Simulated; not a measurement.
Computed with an electronic-structure code on PBE0-D4/def2-TZVP structures; ΔE is electronic, products minus reactants. CCSD(T)/CBS is the MP2 limit (def2-TZVPP, def2-QZVPP) plus CCSD(T) − MP2 in def2-TZVPP, frozen cores. This one scheme is used for every species. Each species was taken in one conformer, which may not be the lowest.

Reaction (substitution at a C–O bond): `O=COC[SiH3]` + `BO` → `BOC[SiH3]` + `O=CO`

| species | CCSD(T)/CBS(def2) energy (Eh) |
| --- | --- |
| `O=COC[SiH3]` | -519.12020 |
| `BO` | -101.80414 |
| `BOC[SiH3]` | -431.31867 |
| `O=CO` | -189.60296 |

Task: Work out ΔE.

Result: ΔE = (-431.31867) + (-189.60296) − (-519.12020) − (-101.80414) = 0.00271 Eh = +7.1 kJ/mol.

Largest T1 diagnostic among the species: 0.016.

In def2-TZVPP, CCSD(T) changes the Hartree–Fock value by +4.0 kJ/mol (the triples alone add +1.2 kJ/mol) and MP2 changes it by +5.1 kJ/mol.

Wall-clock times of runs on species here: CCSD(T)/def2-QZVPP single point (2 runs), 37 s to 8 min each. They ran on 2 threads of AMD EPYC (where recorded). Some shared hosts; development build.
